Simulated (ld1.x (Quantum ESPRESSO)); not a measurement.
## Pseudopotential generation for Fr: TM semilocal, PBEsol, scalar-relativistic.

- Element: francium (Fr)
- Generator: ld1.x (Quantum ESPRESSO) 7.5
- Type: norm-conserving Troullier–Martins (semilocal form)
- Functional: PBEsol
- Relativity: scalar-relativistic
- Frozen core: [Rn]
- Valence charge: 1
- Reference configuration: 7s1 7p0
- Partial waves: 7p (bound, empty): rc 3.06 bohr; 6d channel at -0.1 Ry: rc 2.48 bohr; 7s (bound): rc 3.18 bohr
- Local potential: the s channel
- Core correction: none

Problem. Estimate the cutoffs (Ry, on a coarse ladder) from which the occupation-weighted sum of valence levels, in a spherical-Bessel basis at the reference potential, stays within 10 and 1 mRy of its value at 400 Ry.

Solution. 6 Ry and 8 Ry. The cutoffs count occupied waves only; the empty 7p level needs over 300 Ry at the loose tolerance.

Its largest configuration-test error is +8.8 meV (7s0.5 7p0). 1 of 2 tests not solved or not reliable. Not counted: 7s0 7p1 (solver errors, printed error -2.2 eV).

Timing: the run behind this took 1.7 s of wall time on one thread (processor not recorded).
